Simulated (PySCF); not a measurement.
Al(F)(OH)2(HOMe) (CH6AlFO3), SMILES CO.[OH][Al]([OH])[F] (of its parts, which are bonded in the computed structure), neutral, multiplicity 1.

Geometry: PBE0-D3(BJ)/def2-SVP. Other conformers were not sampled.

Method: PBE0-D3(BJ)/def2-SVP run with PySCF 2.14.0.

Frequencies are harmonic and unscaled.

```json
[
 {"mode": "1", "ν (cm⁻¹)": "56", "IR (km/mol)": "1.3", "Raman (Å⁴/amu)": "0.1", "depolarisation": "0.67", "moving atoms (share of kinetic energy)": "H 96 %"},
 {"mode": "2", "ν (cm⁻¹)": "80", "IR (km/mol)": "3.3", "Raman (Å⁴/amu)": "0.1", "depolarisation": "0.70", "moving atoms (share of kinetic energy)": "O 29 %, C 29 %, H 23 %, F 17 %"},
 {"mode": "3", "ν (cm⁻¹)": "104", "IR (km/mol)": "3.1", "Raman (Å⁴/amu)": "0.6", "depolarisation": "0.73", "moving atoms (share of kinetic energy)": "O 51 %, H 28 %, F 13 %"},
 {"mode": "4", "ν (cm⁻¹)": "152", "IR (km/mol)": "3.1", "Raman (Å⁴/amu)": "0.4", "depolarisation": "0.64", "moving atoms (share of kinetic energy)": "H 38 %, O 29 %, C 24 %"},
 {"mode": "5", "ν (cm⁻¹)": "180", "IR (km/mol)": "6.8", "Raman (Å⁴/amu)": "0.9", "depolarisation": "0.75", "moving atoms (share of kinetic energy)": "O 43 %, F 27 %, H 26 %"},
 {"mode": "6", "ν (cm⁻¹)": "231", "IR (km/mol)": "122.2", "Raman (Å⁴/amu)": "0.5", "depolarisation": "0.62", "moving atoms (share of kinetic energy)": "H 48 %, O 33 %"},
 {"mode": "7", "ν (cm⁻¹)": "262", "IR (km/mol)": "96.3", "Raman (Å⁴/amu)": "0.8", "depolarisation": "0.71", "moving atoms (share of kinetic energy)": "O 43 %, H 33 %, F 12 %, Al 11 %"},
 {"mode": "8", "ν (cm⁻¹)": "269", "IR (km/mol)": "83.6", "Raman (Å⁴/amu)": "0.7", "depolarisation": "0.73", "moving atoms (share of kinetic energy)": "H 57 %, O 23 %, F 13 %"},
 {"mode": "9", "ν (cm⁻¹)": "281", "IR (km/mol)": "25.9", "Raman (Å⁴/amu)": "0.9", "depolarisation": "0.73", "moving atoms (share of kinetic energy)": "O 40 %, H 30 %, F 14 %, Al 10 %"},
 {"mode": "10", "ν (cm⁻¹)": "323", "IR (km/mol)": "19.5", "Raman (Å⁴/amu)": "0.7", "depolarisation": "0.58", "moving atoms (share of kinetic energy)": "O 42 %, Al 28 %, H 16 %, F 9 %"},
 {"mode": "11", "ν (cm⁻¹)": "474", "IR (km/mol)": "119.2", "Raman (Å⁴/amu)": "0.9", "depolarisation": "0.07", "moving atoms (share of kinetic energy)": "O 47 %, Al 38 %, H 11 %"},
 {"mode": "12", "ν (cm⁻¹)": "596", "IR (km/mol)": "103.2", "Raman (Å⁴/amu)": "1.5", "depolarisation": "0.75", "moving atoms (share of kinetic energy)": "H 81 %, O 18 %"},
 {"mode": "13", "ν (cm⁻¹)": "614", "IR (km/mol)": "141.2", "Raman (Å⁴/amu)": "3.3", "depolarisation": "0.18", "moving atoms (share of kinetic energy)": "H 54 %, O 31 %, F 14 %"},
 {"mode": "14", "ν (cm⁻¹)": "660", "IR (km/mol)": "152.6", "Raman (Å⁴/amu)": "3.5", "depolarisation": "0.44", "moving atoms (share of kinetic energy)": "H 72 %, O 26 %"},
 {"mode": "15", "ν (cm⁻¹)": "703", "IR (km/mol)": "119.6", "Raman (Å⁴/amu)": "3.5", "depolarisation": "0.16", "moving atoms (share of kinetic energy)": "O 43 %, H 33 %, F 14 %, Al 11 %"},
 {"mode": "16", "ν (cm⁻¹)": "892", "IR (km/mol)": "172.3", "Raman (Å⁴/amu)": "0.8", "depolarisation": "0.18", "moving atoms (share of kinetic energy)": "Al 51 %, F 34 %, O 12 %"},
 {"mode": "17", "ν (cm⁻¹)": "907", "IR (km/mol)": "131.8", "Raman (Å⁴/amu)": "0.4", "depolarisation": "0.75", "moving atoms (share of kinetic energy)": "Al 49 %, O 41 %, H 9 %"},
 {"mode": "18", "ν (cm⁻¹)": "1082", "IR (km/mol)": "21.2", "Raman (Å⁴/amu)": "6.9", "depolarisation": "0.35", "moving atoms (share of kinetic energy)": "C 40 %, H 31 %, O 29 %"},
 {"mode": "19", "ν (cm⁻¹)": "1129", "IR (km/mol)": "150.1", "Raman (Å⁴/amu)": "1.7", "depolarisation": "0.75", "moving atoms (share of kinetic energy)": "H 67 %, O 18 %, C 14 %"},
 {"mode": "20", "ν (cm⁻¹)": "1181", "IR (km/mol)": "2.1", "Raman (Å⁴/amu)": "4.3", "depolarisation": "0.73", "moving atoms (share of kinetic energy)": "H 75 %, C 19 %"},
 {"mode": "21", "ν (cm⁻¹)": "1349", "IR (km/mol)": "92.1", "Raman (Å⁴/amu)": "1.3", "depolarisation": "0.62", "moving atoms (share of kinetic energy)": "H 75 %, C 13 %, O 11 %"},
 {"mode": "22", "ν (cm⁻¹)": "1453", "IR (km/mol)": "7.8", "Raman (Å⁴/amu)": "10.2", "depolarisation": "0.75", "moving atoms (share of kinetic energy)": "H 94 %"},
 {"mode": "23", "ν (cm⁻¹)": "1473", "IR (km/mol)": "9.5", "Raman (Å⁴/amu)": "8.5", "depolarisation": "0.75", "moving atoms (share of kinetic energy)": "H 93 %"},
 {"mode": "24", "ν (cm⁻¹)": "1484", "IR (km/mol)": "10.2", "Raman (Å⁴/amu)": "13.2", "depolarisation": "0.72", "moving atoms (share of kinetic energy)": "H 95 %"},
 {"mode": "25", "ν (cm⁻¹)": "3077", "IR (km/mol)": "28.3", "Raman (Å⁴/amu)": "126.2", "depolarisation": "0.03", "moving atoms (share of kinetic energy)": "H 97 %"},
 {"mode": "26", "ν (cm⁻¹)": "3182", "IR (km/mol)": "12.5", "Raman (Å⁴/amu)": "63.7", "depolarisation": "0.73", "moving atoms (share of kinetic energy)": "H 90 %, C 10 %"},
 {"mode": "27", "ν (cm⁻¹)": "3224", "IR (km/mol)": "0.6", "Raman (Å⁴/amu)": "40.2", "depolarisation": "0.70", "moving atoms (share of kinetic energy)": "H 90 %, C 10 %"},
 {"mode": "28", "ν (cm⁻¹)": "3748", "IR (km/mol)": "186.7", "Raman (Å⁴/amu)": "44.4", "depolarisation": "0.12", "moving atoms (share of kinetic energy)": "H 94 %"},
 {"mode": "29", "ν (cm⁻¹)": "3997", "IR (km/mol)": "82.0", "Raman (Å⁴/amu)": "87.1", "depolarisation": "0.29", "moving atoms (share of kinetic energy)": "H 94 %"},
 {"mode": "30", "ν (cm⁻¹)": "4006", "IR (km/mol)": "79.3", "Raman (Å⁴/amu)": "117.1", "depolarisation": "0.24", "moving atoms (share of kinetic energy)": "H 94 %"}
]
```
